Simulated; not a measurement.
Two isomers of CH5FOSi2: A = `F[C@H]1O[Si@H]1[SiH3]`, B = `F[SiH]1C[SiH2]O1`.

Computed with an electronic-structure code on PBE0-D4/def2-TZVP structures; ΔE is electronic, products minus reactants. CCSD(T)/CBS adds triple-zeta CCSD(T) − MP2 to the extrapolated MP2 energy (def2 sets, frozen cores). DFT in def2-TZVPP. B3LYP here is the variant with VWN-RPA as its local correlation; programs differ in this.

A:

```xyz
10

F    -1.9682   -0.3164    1.3051
C    -0.7629    0.2027    1.6679
O     0.2712   -0.7505    1.6394
Si    0.5800    0.4114    0.4437
Si    0.2950   -0.2880   -1.7597
H    -0.8670    0.7178    2.6222
H     1.7317    1.2988    0.7467
H     0.2776    0.9122   -2.6371
H    -0.9860   -1.0257   -1.8688
H     1.4286   -1.1622   -2.1595
```

B:

Z-matrix (Å, degrees):
```
Si
C 1 1.872
Si 1 2.472 2 49.1
F 1 1.591 2 113.8 3 -113.6
O 1 1.657 2 91.8 3 0.7
H 1 1.477 2 120.0 3 118.6
H 2 1.090 1 115.4 3 115.8
H 2 1.091 1 115.6 3 -114.5
H 3 1.483 1 124.5 2 -96.5
H 3 1.483 1 124.7 2 95.2
```

(1) Which isomer does CCSD(T)/CBS put lower? Give the gap. (Best estimate.)

(2) Give E(B) − E(A) in kJ/mol with B3LYP, PBE0-D4, CCSD/def2-TZVPP, r2SCAN-D4, ωB97M-V, PBE-D4, CCSD(T)/def2-TZVPP. (Estimate.)

Largest T1 diagnostic: 0.016.

Results:

(1) Computed: B, by 516.4 kJ/mol.

(2) The program gave: B3LYP -485.3, PBE0-D4 -482.4, CCSD/def2-TZVPP -514.8, r2SCAN-D4 -492.8, ωB97M-V -509.3, PBE-D4 -452.7, CCSD(T)/def2-TZVPP -507.6. None reverses the order clearly.

The D4 term adds −3.9 kJ/mol with B3LYP and −1.8 kJ/mol with PBE0; it sums over pairs of atoms, weighted by their polarisabilities, and B3LYP, whose exchange is more repulsive, gets the larger term. From PBE to PBE0 (25 % exact exchange), in def2-TZVPP and without D4, E(B) − E(A) moves by −30.2 kJ/mol.

Wall-clock times of runs on species here (10 atoms): PBE-D4/def2-TZVPP single point (2 runs), 1.9 to 2.3 s each; PBE0-D4/def2-TZVPP single point (2 runs), 2.1 to 2.9 s each; r2SCAN-D4/def2-TZVPP single point (2 runs), 3.8 to 4.3 s each; wB97M-V/def2-TZVPP single point (2 runs), 8.5 to 11 s each; PBE0-D4/def2-TZVP relaxation (2 runs), 19 to 38 s each; CCSD(T)/def2-TZVPP single point (2 runs), 92 s to 2.2 min each. They ran on 4 threads of Arm Neoverse V2. The hosts were shared, so the times are rough. The program was a development build.
